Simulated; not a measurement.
The numbers below are computed, except where a source is named.
Q: Species: Pu II. Configuration: [Rn] 5f6 7s1. Level of theory: Dirac Kohn-Sham, Slater X-alpha with alpha = 0.79, spin-unpolarised, spherical densities, finite nucleus; open shells are shared between the two j in proportion to 2j + 1; Fermi nuclear charge, rms radius 5.8948 fm (a radial shooting solver on a logarithmic mesh with Libxc functionals). Some entries of the table are withheld. Estimate them.

| orbital | occ. | eigenvalue (eV) | r(max) (bohr) | <r> (bohr) |
|---|---|---|---|---|
| 1s1/2 | 2 | -121989.8 | 0.007819 | 0.01323 |
| 2s1/2 | 2 | -23006.88 | 0.04698 | 0.05467 |
| 2p1/2 | 2 | -22245.15 | 0.03327 | 0.04408 |
| 2p3/2 | 4 | -17972.23 | 0.04247 | 0.05458 |
| 3s1/2 | 2 | -5860.107 | 0.1327 | 0.1424 |
| 3p1/2 | 2 | (1) | 0.1225 | 0.1334 |
| 3p3/2 | 4 | (2) | 0.1407 | 0.1523 |
| 3d3/2 | 4 | -3939.375 | 0.1079 | 0.1311 |
| 3d5/2 | 6 | -3740.178 | 0.1127 | 0.1366 |
| 4s1/2 | 2 | -1518.212 | 0.2947 | 0.3087 |
| 4p1/2 | 2 | -1354.938 | 0.2901 | 0.3063 |
| 4p3/2 | 4 | -1092.987 | 0.3253 | 0.3433 |
| 4d3/2 | 4 | (3) | 0.3124 | 0.3388 |
| 4d5/2 | 6 | (4) | 0.3224 | 0.3497 |
| 4f5/2 | 6 | -435.5994 | 0.2723 | 0.3363 |
| 4f7/2 | 8 | -422.7938 | 0.2766 | 0.3417 |
| 5s1/2 | 2 | -344.5629 | 0.6077 | 0.6379 |
| 5p1/2 | 2 | -279.5344 | 0.6232 | 0.6610 |
| 5p3/2 | 4 | -215.3885 | 0.6955 | 0.7407 |
| 5d3/2 | 4 | -119.3475 | 0.7467 | 0.8235 |
| 5d5/2 | 6 | -109.7738 | 0.7703 | 0.8517 |
| 6s1/2 | 2 | -55.7171 | 1.290 | 1.412 |
| 6p1/2 | 2 | -36.8316 | 1.405 | (5) |
| 6p3/2 | 4 | -26.6841 | 1.610 | (6) |
| 5f5/2 | 2.57143 | -9.5186 | 0.9724 | 1.348 |
| 7s1/2 | 1 | -8.9373 | 3.265 | (7) |
| 5f7/2 | 3.42857 | -8.4389 | 0.9926 | 1.400 |

A: 
(1) 3p1/2 eigenvalue (eV): -5504.285
(2) 3p3/2 eigenvalue (eV): -4513.144
(3) 4d3/2 eigenvalue (eV): -830.1645
(4) 4d5/2 eigenvalue (eV): -782.1590
(5) 6p1/2 <r> (bohr): 1.580
(6) 6p3/2 <r> (bohr): 1.835
(7) 7s1/2 <r> (bohr): 3.714

Timing: the calculation behind this took 0.26 s (wall time) on one thread (processor not recorded).
